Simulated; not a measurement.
Lr78+, configuration [Ar] 3d7.

Calculated with a radial shooting solver on a logarithmic mesh with Libxc functionals: scalar-relativistic Kohn-Sham, LDA (Slater exchange, VWN5 correlation), spin-polarised, spherical densities, finite nucleus; open shells are filled with parallel spins first (spin-orbit coupling, left out, can overturn this in heavy ions); Fermi nuclear charge, rms radius 5.95 fm (estimated from 0.836 A^(1/3) + 0.57 fm).

Energy parts (eV):
| part | energy |
|---|---|
| total | -836665.90 |
| kinetic | 1077490.47 |
| electron-nucleus | -2002532.69 |
| Hartree | 97223.55 |
| exchange-correlation | -8847.23 |

Orbitals (lengths in bohr, moments of r in powers of bohr; r(max) is where P^2 peaks):
| orbital | occ. | eigenvalue (eV) | <1/r> | r(max) |
|---|---|---|---|---|
| 1s up | 1 | -159828.6 | 152.9 | 0.006498 |
| 1s down | 1 | -159828.0 | 152.9 | 0.006498 |
| 2s up | 1 | -36122.65 | 36.24 | 0.04012 |
| 2s down | 1 | -36104.27 | 36.26 | 0.04010 |
| 2p up | 3 | -29888.03 | 28.09 | 0.03558 |
| 2p down | 3 | -29870.99 | 28.10 | 0.03556 |
| 3s up | 1 | -13455.93 | 13.61 | 0.1129 |
| 3s down | 1 | -13431.54 | 13.59 | 0.1129 |
| 3p up | 3 | -11721.78 | 11.37 | 0.1177 |
| 3p down | 3 | -11698.84 | 11.36 | 0.1178 |
| 3d up | 5 | -10587.38 | 10.39 | 0.09584 |
| 3d down | 2 | -10559.50 | 10.38 | 0.09591 |

The highest occupied level is 3d down at -10559.5 eV. Summed over all electrons, <r^2> = 0.2712 bohr^2, which gives a Langevin (diamagnetic) susceptibility term of -0.215 x 10^-6 cm^3/mol.

Time and hardware: the run behind this took 0.18 s on one thread (processor not recorded).
